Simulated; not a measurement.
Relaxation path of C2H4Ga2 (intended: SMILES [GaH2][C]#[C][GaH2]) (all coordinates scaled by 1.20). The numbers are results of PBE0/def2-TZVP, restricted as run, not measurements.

```xyz
8

Ga     2.9642     0.3660     0.9215
C      0.6908    -0.1394     0.2886
C     -0.6710    -0.4305    -0.0980
Ga    -2.9344    -0.9077    -0.7834
H      4.2298    -0.7446     0.8112
H      3.4312     2.3159     0.5892
H     -3.5119     0.2087    -2.3744
H     -4.1987    -0.6684     0.6452
```
Charge 0, spin multiplicity 1.

Energy above the end point at the optimiser's evaluations (trial steps that it rejected included):

| evaluation | kcal/mol |
|---|---|
| 1 | 162.24 |
| 2 | 96.51 |
| 4 | 24.37 |
| 5 | 6.18 |
| 6 | 0.88 |
| 7 | 0.13 |
| 9 | 0.03 |
| 10 | 0.01 |
| 11 | 0.01 |
| 12 | 0.00 |
| 14 | 0.00 |
| 15 | 0.00 |

Distances along the way (Å):

```tsv
evaluation	Ga1–C2	C3–Ga4	Ga1–H6
1	2.41	2.41	2.03
3	2.33	2.33	1.66
6	1.91	1.91	1.57
9	1.91	1.91	1.56
12	1.92	1.92	1.56
15	1.92	1.92	1.56
```

Outcome: the intended bonds are there; minimum (D2d).
